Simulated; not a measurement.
Species: HOS, SMILES `O[S+]` (charge 1, multiplicity 1).

Task: Give a relaxed geometry from the program with B3LYP-D3(BJ)/def2-TZVP.

Result: The end point of this relaxation, for the closed-shell singlet.
Z-matrix (Å, degrees):
```
O
H 1 0.9919
S 1 1.5335 2 115.81
```
